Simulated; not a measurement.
Program: an electronic-structure code. Geometries: PBE0-D4/def2-TZVP. ΔE: electronic, gas phase. CCSD(T)/CBS is the MP2 limit (def2-TZVPP, def2-QZVPP) plus CCSD(T) − MP2 in def2-TZVPP, frozen cores. This one scheme is used for every species. Each species was taken in one conformer, which may not be the lowest.

Consider the substitution at a C–C bond: `[SiH3][SiH2]CC=S` + H₂S → `[SiH3][SiH2]CS` + `C=S`.

```csv
level,ΔE (kJ/mol)
SCS-MP2/def2-TZVPP,47.3
CCSD/def2-TZVPP,46.3
```

(1) What does CCSD(T)/CBS give? (An estimate is asked.)

Largest T1 diagnostic among the species: 0.016.

Results:

(1) Computed: +47.8 kJ/mol. The listed levels differ from it by -0.5, -1.5 kJ/mol.

In def2-TZVPP, CCSD(T) changes the Hartree–Fock value by +6.8 kJ/mol (the triples alone add +1.8 kJ/mol) and MP2 changes it by +12.1 kJ/mol. The D4 term adds +7.9 kJ/mol with B3LYP and +4.6 kJ/mol with PBE0; it sums over pairs of atoms, weighted by their polarisabilities, and B3LYP, whose exchange is more repulsive, gets the larger term.

B3LYP here is the variant with VWN-RPA as its local correlation; programs differ in this.

CCSD(T)/CBS has its own doubt, a few kJ/mol and more with outer-core shells, so smaller differences from it don't rank the levels.

Wall times of runs on species here (3 to 13 atoms): PBE0-D4/def2-TZVPP single point (4 runs), 0.25 to 6.5 s each on 2 to 4 threads; MP2/def2-QZVPP single point (2 runs), 14 to 52 s each on 4 threads. They ran on Arm Neoverse V1 or Intel Xeon Platinum 8581C (where recorded). Some hosts were shared, so the times are rough. The program was a development build.
